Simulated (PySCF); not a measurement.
PySCF input file for C2H7ClO2Si, SMILES [Si@@H](Cl)(CCO)O, PBE/def2-TZVP. Geometry: PBE-D3(BJ)/def2-SVP. The structure was generated by enumeration; whether it is a known compound was not checked. One conformer was computed; it need not be the lowest.

```python
import numpy as np
from pyscf import gto, scf, dft, lo
from pyscf.data import radii
from pyscf.prop.polarizability import rks as pol

mol = gto.M(
    atom='''
    O    -2.25677589    0.40765694   -0.25889411
    C    -2.07421892   -0.88992691    0.29067347
    C    -0.63658840   -1.12365551    0.76887524
    Si    0.62004292   -0.35970242   -0.40495760
    O     2.07158304   -1.13092778   -0.07857447
    Cl    0.81698848    1.68643234    0.04865385
    H    -1.94596563    1.05847274    0.39980117
    H    -2.31510801   -1.59572887   -0.53192468
    H    -2.80162501   -1.10130076    1.11227962
    H    -0.46004273   -0.65812800    1.76379045
    H    -0.41160508   -2.20525282    0.88783431
    H     0.27310714   -0.45010117   -1.85963859
    H     2.83822113   -0.81381606   -0.58739494
    ''',
    basis='def2-TZVP',
    charge=0,
    spin=0,
    max_memory=1600,
    verbose=4,
)
mf = dft.RKS(mol, xc='pbe').density_fit(auxbasis='def2-universal-jkfit')
mf.grids.level = 3
mf.conv_tol = 1e-10
mf.max_cycle = 100
mf.kernel()
mf.analyze()

# [left out here: the lines that compute and print the populations, bond orders and multipoles]
```

It prints:

```
PySCF version 2.14.0

[INPUT] verbose = 4
[INPUT] num. atoms = 13
[INPUT] num. electrons = 66
[INPUT] charge = 0
[INPUT] spin (= nelec alpha-beta = 2S) = 0
[INPUT] symmetry False subgroup None
[INPUT] Mole.unit = angstrom
[INPUT] Symbol           X                Y                Z      unit          X                Y                Z       unit  Magmom
[INPUT]  1 O     -2.256775890000   0.407656940000  -0.258894110000 AA   -4.264688356622   0.770359969378  -0.489238963163 Bohr   0.0
[INPUT]  2 C     -2.074218920000  -0.889926910000   0.290673470000 AA   -3.919705681191  -1.681718130780   0.549293249977 Bohr   0.0
[INPUT]  3 C     -0.636588400000  -1.123655510000   0.768875240000 AA   -1.202977730075  -2.123401172258   1.452963627559 Bohr   0.0
[INPUT]  4 Si     0.620042920000  -0.359702420000  -0.404957600000 AA    1.171711304276  -0.679739060143  -0.765258956061 Bohr   0.0
[INPUT]  5 O      2.071583040000  -1.130927780000  -0.078574470000 AA    3.914724589894  -2.137143770862  -0.148484228683 Bohr   0.0
[INPUT]  6 Cl     0.816988480000   1.686432340000   0.048653850000 AA    1.543884474125   3.186895250209   0.091942451406 Bohr   0.0
[INPUT]  7 H     -1.945965630000   1.058472740000   0.399801170000 AA   -3.677342088517   2.000223588918   0.755514715581 Bohr   0.0
[INPUT]  8 H     -2.315108010000  -1.595728870000  -0.531924680000 AA   -4.374920087687  -3.015490533362  -1.005191964097 Bohr   0.0
[INPUT]  9 H     -2.801625010000  -1.101300760000   1.112279620000 AA   -5.294303972632  -2.081156817175   2.101903855735 Bohr   0.0
[INPUT] 10 H     -0.460042730000  -0.658128000000   1.763790450000 AA   -0.869354765297  -1.243681674908   3.333080891623 Bohr   0.0
[INPUT] 11 H     -0.411605080000  -2.205252820000   0.887834310000 AA   -0.777820872680  -4.167323865225   1.677763689892 Bohr   0.0
[INPUT] 12 H      0.273107140000  -0.450101170000  -1.859638590000 AA    0.516097697263  -0.850567939646  -3.514207625772 Bohr   0.0
[INPUT] 13 H      2.838221130000  -0.813816060000  -0.587394940000 AA    5.363460616654  -1.537889469173  -1.110015563555 Bohr   0.0

nuclear repulsion = 383.709803696385
number of shells = 98
number of NR pGTOs = 366
number of NR cGTOs = 240
basis = def2-TZVP
ecp = {}


[settings echo left out]
init E= -980.45659967124
  HOMO = -0.324328446844071  LUMO = -0.0503970677848247  gap/eV = 7.45405
cycle= 1 E= -979.944771598706  delta_E= 0.512  |g|= 1.13  |ddm|= 2.71
  HOMO = -0.0777783582267238  LUMO = 0.0174509233162684  gap/eV = 2.59132
cycle= 2 E= -978.959376691506  delta_E= 0.985  |g|= 2.47  |ddm|= 3.43
  HOMO = -0.232412691796158  LUMO = -0.0225227991297644  gap/eV = 5.71139
cycle= 3 E= -980.159685704592  delta_E= -1.2  |g|= 0.294  |ddm|= 2.92
  HOMO = -0.247989123693176  LUMO = -0.0173180150750019  gap/eV = 6.27688
cycle= 4 E= -980.176197833737  delta_E= -0.0165  |g|= 0.144  |ddm|= 0.347
  HOMO = -0.234306377208662  LUMO = -0.0180062039035526  gap/eV = 5.88583
cycle= 5 E= -980.180337778807  delta_E= -0.00414  |g|= 0.0406  |ddm|= 0.135
  HOMO = -0.238059808893804  LUMO = -0.0167334314019347  gap/eV = 6.02260
cycle= 6 E= -980.180628750433  delta_E= -0.000291  |g|= 0.0163  |ddm|= 0.0455
  HOMO = -0.236953439379933  LUMO = -0.0169282569344709  gap/eV = 5.98719
cycle= 7 E= -980.180671783812  delta_E= -4.3e-05  |g|= 0.00539  |ddm|= 0.0134
  HOMO = -0.237144338897162  LUMO = -0.017028633655876  gap/eV = 5.98965
cycle= 8 E= -980.18067787267  delta_E= -6.09e-06  |g|= 0.00102  |ddm|= 0.00434
  HOMO = -0.237190993016931  LUMO = -0.0170332551346999  gap/eV = 5.99080
cycle= 9 E= -980.18067808929  delta_E= -2.17e-07  |g|= 0.000343  |ddm|= 0.00124
  HOMO = -0.237187132744029  LUMO = -0.0170249420125315  gap/eV = 5.99092
cycle= 10 E= -980.18067811994  delta_E= -3.07e-08  |g|= 0.000122  |ddm|= 0.000414
  HOMO = -0.237194548274881  LUMO = -0.017034581868356  gap/eV = 5.99086
cycle= 11 E= -980.18067812337  delta_E= -3.43e-09  |g|= 4.79e-05  |ddm|= 0.000145
  HOMO = -0.237191137955291  LUMO = -0.0170319486108981  gap/eV = 5.99084
cycle= 12 E= -980.180678123948  delta_E= -5.78e-10  |g|= 8.91e-06  |ddm|= 5.83e-05
  HOMO = -0.237190700696961  LUMO = -0.0170318730094406  gap/eV = 5.99083
cycle= 13 E= -980.180678123959  delta_E= -1.16e-11  |g|= 5.43e-06  |ddm|= 1.14e-05
  HOMO = -0.237191461677118  LUMO = -0.0170317291280179  gap/eV = 5.99085
Extra cycle  E= -980.180678123947  delta_E= 1.23e-11  |g|= 9.15e-06  |ddm|= 1.17e-05
converged SCF energy = -980.180678123947
**** SCF Summaries ****
Total Energy =                        -980.180678123947018
Nuclear Repulsion Energy =             383.709803696385222
One-electron Energy =                -2115.638180568095777
Two-electron Energy =                  751.747698747763479
Two-electron Coulomb Energy =          831.018174458344788
DFT Exchange-Correlation Energy =      -79.270475710581280
HOMO-LUMO gap [eV] =                     5.990851468453515
**** MO energy ****
MO #1   energy= -100.647503776155  occ= 2
MO #2   energy= -65.4490018524508  occ= 2
[...]
pop of  2 C 4pz           0.00053
pop of  2 C 3dxy          0.00096
pop of  2 C 3dyz          0.00104
pop of  2 C 3dz^2         0.00046
pop of  2 C 3dxz          0.00130
pop of  2 C 3dx2-y2       0.00094
pop of  2 C 4dxy          0.00030
pop of  2 C 4dyz          0.00026
pop of  2 C 4dz^2         0.00056
pop of  2 C 4dxz          0.00020
pop of  2 C 4dx2-y2       0.00047
pop of  2 C 4f-3          0.00039
pop of  2 C 4f-2          0.00011
pop of  2 C 4f-1          0.00059
pop of  2 C 4f+0          0.00024
pop of  2 C 4f+1          0.00017
pop of  2 C 4f+2          0.00037
pop of  2 C 4f+3          0.00031
pop of  3 Si 1s           1.99998
pop of  3 Si 2s           1.99959
pop of  3 Si 3s           1.00104
pop of  3 Si 4s           0.00615
pop of  3 Si 5s           0.00038
pop of  3 Si 2px          1.99980
pop of  3 Si 2py          1.99978
pop of  3 Si 2pz          1.99981
pop of  3 Si 3px          0.55761
pop of  3 Si 3py          0.54813
pop of  3 Si 3pz          0.81422
pop of  3 Si 4px          0.00719
pop of  3 Si 4py          0.01372
pop of  3 Si 4pz          0.01087
pop of  3 Si 5px          0.00206
pop of  3 Si 5py          0.00086
pop of  3 Si 5pz          0.00066
pop of  3 Si 6px          0.00021
pop of  3 Si 6py          0.00008
pop of  3 Si 6pz          0.00011
pop of  3 Si 3dxy         0.01238
pop of  3 Si 3dyz         0.00882
pop of  3 Si 3dz^2        0.00889
pop of  3 Si 3dxz         0.01302
pop of  3 Si 3dx2-y2      0.01074
pop of  3 Si 4dxy         0.00277
pop of  3 Si 4dyz         0.00091
pop of  3 Si 4dz^2        0.00403
pop of  3 Si 4dxz         0.00149
pop of  3 Si 4dx2-y2      0.00357
pop of  3 Si 4f-3         0.00128
pop of  3 Si 4f-2         0.00022
pop of  3 Si 4f-1         0.00051
pop of  3 Si 4f+0         0.00085
pop of  3 Si 4f+1         0.00068
pop of  3 Si 4f+2         0.00057
pop of  3 Si 4f+3         0.00103
pop of  4 O 1s            1.99993
pop of  4 O 2s            1.65304
pop of  4 O 3s            0.00308
pop of  4 O 4s            0.00110
pop of  4 O 5s            0.00010
pop of  4 O 2px           1.46137
pop of  4 O 2py           1.79231
pop of  4 O 2pz           1.77734
pop of  4 O 3px           0.00429
pop of  4 O 3py           0.00416
pop of  4 O 3pz           0.00513
pop of  4 O 4px           0.00075
pop of  4 O 4py           0.00052
pop of  4 O 4pz           0.00034
pop of  4 O 3dxy          0.00263
pop of  4 O 3dyz          0.00309
pop of  4 O 3dz^2         0.00196
pop of  4 O 3dxz          0.00232
pop of  4 O 3dx2-y2       0.00167
pop of  4 O 4dxy          0.00030
pop of  4 O 4dyz          0.00037
pop of  4 O 4dz^2         0.00022
pop of  4 O 4dxz          0.00018
pop of  4 O 4dx2-y2       0.00025
pop of  4 O 4f-3          0.00030
pop of  4 O 4f-2          0.00011
pop of  4 O 4f-1          0.00005
pop of  4 O 4f+0          0.00018
pop of  4 O 4f+1          0.00012
pop of  4 O 4f+2          0.00021
pop of  4 O 4f+3          0.00013
pop of  5 Cl 1s           1.99999
pop of  5 Cl 2s           1.99963
pop of  5 Cl 3s           1.87465
pop of  5 Cl 4s           0.00151
pop of  5 Cl 5s           0.00022
pop of  5 Cl 2px          1.99989
pop of  5 Cl 2py          1.99987
pop of  5 Cl 2pz          1.99989
pop of  5 Cl 3px          1.91444
pop of  5 Cl 3py          1.59008
pop of  5 Cl 3pz          1.91697
pop of  5 Cl 4px          0.00129
pop of  5 Cl 4py          0.00167
pop of  5 Cl 4pz          0.00162
pop of  5 Cl 5px          0.00017
pop of  5 Cl 5py          0.00056
pop of  5 Cl 5pz          0.00017
pop of  5 Cl 6px          0.00013
pop of  5 Cl 6py          0.00008
pop of  5 Cl 6pz          0.00015
pop of  5 Cl 3dxy         0.00358
pop of  5 Cl 3dyz         0.00379
pop of  5 Cl 3dz^2        0.00249
pop of  5 Cl 3dxz         0.00032
pop of  5 Cl 3dx2-y2      0.00727
pop of  5 Cl 4dxy         0.00042
pop of  5 Cl 4dyz         0.00037
pop of  5 Cl 4dz^2        0.00015
pop of  5 Cl 4dxz         0.00006
pop of  5 Cl 4dx2-y2      0.00043
pop of  5 Cl 4f-3         0.00047
pop of  5 Cl 4f-2         0.00006
pop of  5 Cl 4f-1         0.00027
pop of  5 Cl 4f+0         0.00015
pop of  5 Cl 4f+1         0.00002
pop of  5 Cl 4f+2         0.00025
pop of  5 Cl 4f+3         0.00028
pop of  6 H 1s            0.65199
pop of  6 H 2s            0.00685
pop of  6 H 3s            0.00581
pop of  6 H 2px           0.00199
pop of  6 H 2py           0.00076
pop of  6 H 2pz           0.00116
pop of  7 H 1s            0.87412
pop of  7 H 2s            0.00428
pop of  7 H 3s            0.00262
pop of  7 H 2px           0.00017
pop of  7 H 2py           0.00029
pop of  7 H 2pz           0.00047
pop of  8 H 1s            0.89442
pop of  8 H 2s            0.00412
pop of  8 H 3s            0.00255
pop of  8 H 2px           0.00049
pop of  8 H 2py           0.00024
pop of  8 H 2pz           0.00040
pop of  9 H 1s            0.86559
pop of  9 H 2s            0.00416
pop of  9 H 3s            0.00240
pop of  9 H 2px           0.00012
pop of  9 H 2py           0.00013
pop of  9 H 2pz           0.00051
pop of  10 H 1s           0.85420
pop of  10 H 2s           0.00389
pop of  10 H 3s           0.00239
pop of  10 H 2px          0.00014
pop of  10 H 2py          0.00052
pop of  10 H 2pz          0.00011
pop of  11 H 1s           1.09356
pop of  11 H 2s           0.00396
pop of  11 H 3s           0.00146
pop of  11 H 2px          0.00040
pop of  11 H 2py          0.00023
pop of  11 H 2pz          0.00392
pop of  12 H 1s           0.63402
pop of  12 H 2s           0.00691
pop of  12 H 3s           0.00589
pop of  12 H 2px          0.00077
pop of  12 H 2py          0.00145
pop of  12 H 2pz          0.00141
 [note: PySCF takes these on meta-Lowdin orbitals]
 ** Mulliken atomic charges  **
charge of    0O =     -0.51191
charge of    1C =      0.00360
charge of    2C =     -0.47590
charge of    3Si =      0.96598
charge of    4O =     -0.71753
charge of    5Cl =     -0.32334
charge of    6H =      0.33144
charge of    7H =      0.11804
charge of    8H =      0.09778
charge of    9H =      0.12709
charge of   10H =      0.13875
charge of   11H =     -0.10353
charge of   12H =      0.34954
Dipole moment(X, Y, Z, Debye):  0.46660, -1.22106,  0.56164
Mulliken charges [-0.4013 -0.0394 -0.353   0.4915 -0.4816 -0.2615  0.2958  0.1059  0.1055
  0.134   0.1256 -0.0334  0.3119] spin [0. 0. 0. 0. 0. 0. 0. 0. 0. 0. 0. 0. 0.]
lowdin charges [-0.016  -0.3874 -0.3953 -0.1385 -0.1161  0.1751  0.1708  0.1328  0.1181
  0.1518  0.1555 -0.0317  0.181 ] spin [0. 0. 0. 0. 0. 0. 0. 0. 0. 0. 0. 0. 0.]
meta_lowdin charges [-0.5119  0.0036 -0.4759  0.966  -0.7175 -0.3233  0.3314  0.118   0.0978
  0.1271  0.1387 -0.1035  0.3495] spin [0. 0. 0. 0. 0. 0. 0. 0. 0. 0. 0. 0. 0.]
IAO charges [-0.5338 -0.0495 -0.5856  1.0985 -0.7641 -0.3411  0.3481  0.148   0.1259
  0.1559  0.1678 -0.1365  0.3663] spin [0. 0. 0. 0. 0. 0. 0. 0. 0. 0. 0. 0. 0.]
bond order O1-C2: Mayer 1.037, Wiberg (Lowdin) 1.593
bond order O1-C3: Mayer 0.013, Wiberg (Lowdin) 0.123
bond order C2-C3: Mayer 1.001, Wiberg (Lowdin) 1.283
bond order C2-Si4: Mayer 0.020, Wiberg (Lowdin) 0.168
bond order C3-Si4: Mayer 0.984, Wiberg (Lowdin) 1.114
bond order Si4-O5: Mayer 1.245, Wiberg (Lowdin) 1.689
bond order Si4-Cl6: Mayer 1.089, Wiberg (Lowdin) 1.721
bond order O1-H7: Mayer 0.885, Wiberg (Lowdin) 1.006
bond order C2-H8: Mayer 0.951, Wiberg (Lowdin) 0.873
bond order C2-H9: Mayer 0.952, Wiberg (Lowdin) 0.880
bond order C3-H10: Mayer 0.927, Wiberg (Lowdin) 0.833
bond order C3-H11: Mayer 0.917, Wiberg (Lowdin) 0.834
bond order Si4-H12: Mayer 0.911, Wiberg (Lowdin) 0.905
bond order Si4-H13: Mayer 0.033, Wiberg (Lowdin) 0.108
bond order O5-H13: Mayer 0.878, Wiberg (Lowdin) 1.012
dipole / D [ 0.4666 -1.2211  0.5616] traceless quadrupole (Buckingham) / D A [[ 1.2837  2.3902 -9.3668]
 [ 2.3902 -1.7536  2.701 ]
 [-9.3668  2.701   0.4699]]
ESP charges [-0.5455  0.0403 -0.2588  0.4281 -0.5901 -0.2125  0.3915  0.118   0.0382
  0.1119  0.1212 -0.0508  0.4086]
Isotropic polarizability 70.9674890337
Polarizability anisotropy 12.7593658857
 [note: both in bohr^3. PySCF forms this anisotropy from the diagonal elements only; the off-diagonal ones (xy 3.47, xz -3.18, yz -0.31) are left out, so the rotation-invariant anisotropy is larger]
```

Self-consistency was reached.
